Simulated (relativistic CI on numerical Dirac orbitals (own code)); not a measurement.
# At²²⁺: sensitivity of the levels to the model

Base calculation: Dirac-Coulomb-Breit CI, separate exchange-only KLI orbitals for each configuration, model QED (radiative potential, 1s self-energy scaled to tabulated hydrogen-like ionisation energies), unscaled Slater integrals.

Configurations in the expansion (outside the closed core [Kr] 4d10): 4f14 5s2 5p, 4f14 5s 5p2, 4f14 5s2 5d, 4f14 5s 5p 5d, 4f14 5s2 5f, 4f13 5s2 5p2, 4f14 5s 5p 5f, 4f14 5s2 5g, 4f14 5p2 5d, 4f14 5s2 6s, 4f14 5s 5d2, 4f14 5s 5p 5g, 4f14 5p3, 4f13 5p4, 4f14 5p 5d2, 4f14 5d3, 4f14 5d2 5f, 4f13 5p2 5d2. Double excitations out of closed p, d and f shells are left out; levels of such configurations are missing from the list, as are those of other unlisted configurations, and high levels can miss mixing partners. These lack a partner that the ground configuration has and come out too high: 4f14 5s2 5g, 4f14 5s2 6s.

Variants: (1) valence Slater integrals scaled by 0.9; (2) only the first 3 configurations. Shifts of the energy above 4f14 5s2 5p 2P°_1/2, in cm⁻¹, for the lowest level and the first level of each name with at least 55 % of one term (blank where a level changes its place among those of its configuration and J or its character, or is not in the variant):

| Level | Base | Δ(1) | Δ(2) |
| --- | --- | --- | --- |
| 4f14 5s2 5p 2P°_1/2 | 0 | 0 | 0 |
| 4f14 5s2 5p 2P°_3/2 | 320190 | +521 | +2880 |
| 4f14 5s 5p2 4P_1/2 | 418513 | +922 | -6290 |
| 4f14 5s 5p2 4P_3/2 | 681111 | +5413 | -7506 |
| 4f14 5s 5p2 2D_3/2 | 771894 | -1940 | -1212 |
| 4f14 5s 5p2 2P_1/2 | 787254 | -5440 | -145 |
| 4f14 5s2 5d 2D_3/2 | 1020457 | -609 | +2870 |
| 4f14 5s2 5d 2D_5/2 | 1101500 | -3024 | +4065 |
| 4f14 5s 5p2 2S_1/2 | 1106484 | -5395 | -677 |
| 4f14 5s 5p2 2P_3/2 | 1126589 | -7204 | +3322 |
| 4f13 5s2 5p2 4F°_9/2 | 1163539 | +1537 |  |
| 4f13 5s2 5p2 2P°_3/2 | 1186027 | -423 |  |
| 4f13 5s2 5p2 2H°_11/2 | 1186365 | -839 |  |
| 4f13 5s2 5p2 2D°_5/2 | 1192089 | -1300 |  |

At this charge energies of transitions that change n are usually good to better than 1 %, and those within a shell (Δn = 0) to a few per cent.

Ionisation energy from the two ground configurations alone: base 617.004 eV. The NIST ASD value (theoretical) is 630 eV. The gap of more than 2 % comes from missing correlation, or from a tabulated value that is itself an estimate.

LS names give the leading component of a level, which can be under half, so a name can repeat, a term be missing and a line seem to break the LS rules.

Run times: 3 timed runs behind this took 0.3 to 4.7 s of wall time each, on one thread of Intel Xeon Platinum 8259CL (Skylake/Cascade Lake). The hosts were shared, so the times are rough.
